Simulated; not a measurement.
`CC(Cl)BN` + `OC[SiH2]F` → `NBOC[SiH2]F` + `CCCl`  (ligand exchange at a B–C bond)

Gas-phase electronic energies from the program, PBE0-D4/def2-TZVP geometries. CBS: MP2 limit from def2 TZ/QZ plus the TZ coupled-cluster correction, frozen cores. DFT in def2-TZVPP. B3LYP here is the variant with VWN-RPA as its local correlation; programs differ in this. One conformer a species, not always the lowest.

```
          level  ΔE (kJ/mol)  difference from CCSD(T)/CBS
        ωB97X-V       -118.6                         -1.1
           PBE0       -115.0                          2.5
          B3LYP       -122.5                         -5.0
  HF/def2-TZVPP       -135.2                        -17.7
CCSD/def2-TZVPP       -120.2                         -2.7
  HF/def2-QZVPP       -136.3                        -18.8
 MP2/def2-QZVPP       -118.6                         -1.1
   HF/CBS(def2)       -136.4                        -18.9
  MP2/CBS(def2)       -118.1                         -0.6
 CCSD/CBS(def2)       -119.9                         -2.4
    CCSD(T)/CBS       -117.5                            0
```

Largest T1 diagnostic among the species: 0.012.

From PBE to PBE0 (25 % exact exchange), in def2-TZVPP and without D4, ΔE moves by −4.3 kJ/mol. In def2-TZVPP, CCSD(T) changes the Hartree–Fock value by +17.5 kJ/mol (the triples alone add +2.4 kJ/mol) and MP2 changes it by +16.8 kJ/mol.

CCSD(T)/CBS has its own doubt, a few kJ/mol and more with outer-core shells, so smaller differences from it don't rank the levels.

Wall-clock times of runs on species here (8 to 13 atoms): PBE0-D4/def2-TZVPP single point (4 runs), 2 to 3.2 s each on 2 to 4 threads, plus one NVIDIA H100 GPU for one of the runs; PBE0-D4/def2-TZVP vibrational analysis (3 runs), 66 s to 2.8 min each on 2 to 4 threads. They ran on AMD EPYC 7R13 or Arm Neoverse V1 (where recorded). Some hosts and some GPUs were shared, and the program was a development build.
